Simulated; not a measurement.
Reaction (ligand exchange at the Si–C bond): `O[SiH](Cl)CCl` + `C[SiH](O)O` → `C[Si@@H](O)O[Si@H](O)Cl` + `CCl`

Calculated with an electronic-structure code (gas phase, PBE0-D4/def2-TZVP geometries, no zero-point term in ΔE). CCSD(T)/CBS adds triple-zeta CCSD(T) − MP2 to the extrapolated MP2 energy (def2 sets, frozen cores). This one scheme is used for every species. DFT in def2-TZVPP. B3LYP here is the variant with VWN-RPA as its local correlation; programs differ in this. One conformer a species, not always the lowest.

Problem. Is it downhill or uphill in electronic energy at CCSD(T)/CBS, and by how much? (Estimate.)

Solution. The program gave: Downhill: ΔE = -139.0 kJ/mol.

Problem. What do these levels give: PBE-D4, B3LYP-D4, ωB97X-V, ωB97M-V, B2PLYP, PBE, B3LYP, MP2/def2-TZVPP, SCS-MP2/def2-TZVPP, SCS-MP2/def2-QZVPP, HF/CBS(def2), MP2/CBS(def2)? (Estimate.)

Solution. The program gave: PBE-D4 -126.9, B3LYP-D4 -142.8, ωB97X-V -139.7, ωB97M-V -139.1, B2PLYP -140.6, PBE -123.8, B3LYP -138.2, MP2/def2-TZVPP -139.9, SCS-MP2/def2-TZVPP -142.7, SCS-MP2/def2-QZVPP -142.5, HF/CBS(def2) -158.8, MP2/CBS(def2) -138.5 kJ/mol.

Largest T1 diagnostic among the species: 0.011.

From PBE to PBE0 (25 % exact exchange), in def2-TZVPP and without D4, ΔE moves by −6.7 kJ/mol. In def2-TZVPP, CCSD(T) changes the Hartree–Fock value by +16.5 kJ/mol (the triples alone add +2.1 kJ/mol) and MP2 changes it by +16.9 kJ/mol. The D4 term adds −4.7 kJ/mol with B3LYP and −3.1 kJ/mol with PBE0; it sums over pairs of atoms, weighted by their polarisabilities, and B3LYP, whose exchange is more repulsive, gets the larger term.

Wall times of runs on species here (5 to 14 atoms): PBE-D4/def2-TZVPP single point (4 runs), 1.4 to 12 s each on 2 to 4 threads, plus one NVIDIA H100 GPU for one of the runs; PBE0-D4/def2-TZVP vibrational analysis (2 runs), 16 s to 1.9 min each on 2 threads. They ran on AMD EPYC 7R13 or Arm Neoverse N1 (where recorded). Some hosts and some GPUs were shared, so the times are rough. The program was a development build.
